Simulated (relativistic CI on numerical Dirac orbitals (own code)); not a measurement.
Computed by Dirac-Coulomb-Breit CI, KLI orbitals optimised for each configuration, model QED, unscaled Slater integrals (own radial code, finite nucleus).

The strongest absorption lines from the ground level of an ion, among the configurations computed and to levels below about 8060 eV (vacuum wavelength in nm, gf): 0.16978 (0.29), 0.22022 (1.3), 0.22529 (0.13), 0.23398 (4.5), 0.24756 (4), 0.27962 (0.43), 0.28820 (0.33), 0.31024 (0.24).

Problem. Which ion is it?
A. Rf LXXV
B. Cf LXXI
C. Ds LXXXIII
D. Rf LXXVII

Solution. D. Rf LXXVII has 28 electrons and the ground level 3p⁶3d¹⁰ ¹S0; the strongest line goes to 3p⁶3d⁹4f ¹P°1. The pattern of lines fixes the number of electrons, and along that sequence the line energies rise steadily with the charge (about as its square where n changes within one kind of shell, about linearly where n is kept but much faster in heavy ions where fine structure, which grows about as Z⁴, sets the gap, and irregularly where shells cross), which fixes Z. Configurations outside the model, such as inner-shell arrays, can give stronger lines. At this charge energies of transitions that change n are usually good to better than 1 %, and those within a shell (Δn = 0) to a few per cent.

LS names give the leading component of a level, which can be under half, so a name can repeat, a term be missing and a line seem to break the LS rules.

Timing: the run behind this took 1.1 s of wall time on one thread (processor not recorded).
